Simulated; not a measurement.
The gradient vanishes at this geometry of C3H10Ge (point group C1).

```xyz
14

C     -0.1165    -1.0405     0.0210
C      1.0219    -0.1498     0.5350
C      1.3357     1.0446    -0.3666
Ge    -1.8996    -0.1786    -0.0539
H     -0.2312    -1.9255     0.6659
H      0.1120    -1.4158    -0.9896
H      1.9316    -0.7653     0.6444
H      0.7791     0.2096     1.5493
H      1.5925     0.7156    -1.3856
H      2.1857     1.6240     0.0218
H      0.4787     1.7303    -0.4492
H     -2.9906    -1.2547    -0.2879
H     -2.1930     0.5405     1.2896
H     -2.0064     0.8656    -1.1943
```
Charge 0, spin multiplicity 1.

Question: A frequency calculation with PBE/def2-TZVP, restricted as run follows. What does it show?

Answer: Minimum. Vibrational wavenumbers (cm⁻¹): 70, 124, 175, 257, 358, 465, 496, 594, 744, 793, 801, 852 (the lowest ones). Another start of this set ends 69.1 kJ/mol lower at this level ([CH3][GeH]([CH3])[CH3]; C3v).
